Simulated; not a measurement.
All-electron atom: the uranium ion U3+ in [Rn] 5f3.

Method: Dirac Kohn-Sham, PBE, spin-unpolarised, spherical densities, point nucleus; open shells fill j = l - 1/2 first; computed with a radial shooting solver on a logarithmic mesh with Libxc functionals.

Energy parts (eV):
| part | energy |
|---|---|
| total | -764138.50 |
| kinetic | 937875.11 |
| electron-nucleus | -1971987.09 |
| Hartree | 282983.36 |
| exchange-correlation | -13009.88 |

Orbitals (lengths in bohr, moments of r in powers of bohr; <r^-3> diverges for s and p1/2; r(max) is where P^2 peaks; r(90%) holds 90 % of the orbital's charge):
| orbital | occ. | eigenvalue (eV) | r(max) | r(90%) | <r^-3> | small-component weight |
|---|---|---|---|---|---|---|
| 1s1/2 | 2 | -115857.6 | 0.008110 | 0.0253 | - | 1.28e-01 |
| 2s1/2 | 2 | -21654.36 | 0.04851 | 0.0894 | - | 3.01e-02 |
| 2p1/2 | 2 | -20875.21 | 0.03464 | 0.0775 | - | 3.02e-02 |
| 2p3/2 | 4 | -17045.35 | 0.04358 | 0.0910 | 35330 | 2.55e-02 |
| 3s1/2 | 2 | -5482.280 | 0.1369 | 0.217 | - | 1.03e-02 |
| 3p1/2 | 2 | -5129.510 | 0.1268 | 0.209 | - | 1.03e-02 |
| 3p3/2 | 4 | -4247.021 | 0.1446 | 0.235 | 8762 | 8.89e-03 |
| 3d3/2 | 4 | -3691.013 | 0.1112 | 0.210 | 1559 | 8.79e-03 |
| 3d5/2 | 6 | -3512.092 | 0.1159 | 0.217 | 1200 | 8.44e-03 |
| 4s1/2 | 2 | -1413.310 | 0.3049 | 0.458 | - | 3.74e-03 |
| 4p1/2 | 2 | -1254.621 | 0.3009 | 0.462 | - | 3.64e-03 |
| 4p3/2 | 4 | -1024.569 | 0.3354 | 0.513 | 2310 | 3.11e-03 |
| 4d3/2 | 4 | -772.6150 | 0.3232 | 0.521 | 385.4 | 2.90e-03 |
| 4d5/2 | 6 | -730.3350 | 0.3331 | 0.536 | 288.7 | 2.77e-03 |
| 4f5/2 | 6 | -399.3049 | 0.2835 | 0.546 | 71.14 | 2.43e-03 |
| 4f7/2 | 8 | -388.2926 | 0.2878 | 0.554 | 66.59 | 2.38e-03 |
| 5s1/2 | 2 | -330.9987 | 0.6342 | 0.943 | - | 1.20e-03 |
| 5p1/2 | 2 | -269.5436 | 0.6529 | 0.989 | - | 1.10e-03 |
| 5p3/2 | 4 | -215.2114 | 0.7247 | 1.10 | 543.4 | 9.23e-04 |
| 5d3/2 | 4 | -125.5428 | 0.7841 | 1.26 | 74.67 | 7.30e-04 |
| 5d5/2 | 6 | -117.4985 | 0.8077 | 1.31 | 55.13 | 6.91e-04 |
| 6s1/2 | 2 | -69.9974 | 1.352 | 2.08 | - | 2.93e-04 |
| 6p1/2 | 2 | -52.1717 | 1.475 | 2.34 | - | 2.35e-04 |
| 6p3/2 | 4 | -43.0421 | 1.663 | 2.65 | 88.67 | 1.85e-04 |
| 5f5/2 | 3 | -25.8353 | 1.052 | 2.25 | 5.950 | 3.06e-04 |
| 5f7/2 | 0 | -24.9660 | 1.073 | 2.31 | 5.427 | 2.93e-04 |

The highest occupied level is 5f5/2 at -25.835 eV. The density falls to 0.001 e/bohr^3 at r = 3.61 bohr.

Cost: the calculation behind this took 0.2 s on one thread (processor not recorded).
